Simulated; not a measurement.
Values are calculated unless marked as measured or tabulated.
Species: Rn1.5+. Configuration: [Xe] 4f14 5d10 6p(up 2.5, down 2.5) 6s(up 1, down 0.5) (fractional occupations, a model configuration). Level of theory: scalar-relativistic Kohn-Sham, r2SCAN, spin-polarised, spherical densities, finite nucleus; meta-GGA in the generalised Kohn-Sham scheme; Fermi nuclear charge, rms radius 5.6915 fm (a radial shooting solver on a logarithmic mesh with Libxc functionals).

Local quantities along the radius. ELF = 1/(1 + alpha^2) is the electron localisation function; alpha = (tau - tau_W)/tau_unif compares the Pauli kinetic energy density with that of the uniform gas (summed over spins); s = |grad rho|/(2 (3 pi^2)^(1/3) rho^(4/3)) is the reduced gradient. tau is taken from the large components.

r (bohr),ELF,alpha,s
0.00124,0.999,0.02381,0.8309
0.001667,0.999,0.02749,0.7391
0.00226,0.999,0.03347,0.6750
0.003038,0.998,0.04309,0.6382
0.004085,0.996,0.05990,0.6248
0.005536,0.991,0.09294,0.6349
0.007443,0.975,0.1607,0.6673
0.01009,0.906,0.3220,0.7153
0.01356,0.681,0.6847,0.7361
0.01838,0.383,1.269,0.6224
0.02471,0.366,1.315,0.3797
0.03349,0.610,0.7996,0.2811
0.04503,0.743,0.5879,0.3668
0.06102,0.580,0.8513,0.4751
0.08204,0.349,1.367,0.3459
0.1112,0.576,0.8574,0.2093
0.1495,0.699,0.6564,0.3765
0.201,0.352,1.357,0.4480
0.2724,0.480,1.041,0.1498
0.3662,0.719,0.6252,0.3259
0.4963,0.452,1.100,0.5654
0.6673,0.382,1.271,0.3686
0.9044,0.673,0.6977,0.4472
1.216,0.462,1.079,0.6864
1.648,0.367,1.315,0.6426
2.216,0.655,0.7261,0.7700
3.003,0.630,0.7657,1.464
4.037,0.223,1.868,3.460
5.471,0.010,9.850,11.25
7.356,0.000,114.9,52.77

On this mesh the ELF has minima near r = 0.021, 0.082, 0.23, 0.58, 1.4 bohr, which separate the shells, and maxima near 0.045 (0.74), 0.15 (0.70), 0.37 (0.72), 0.90 (0.67), 2.6 (0.70).

Cost: the run behind this took 0.33 s (wall time) on one thread of Arm Neoverse N1. The host was shared with other jobs, which can slow a run.
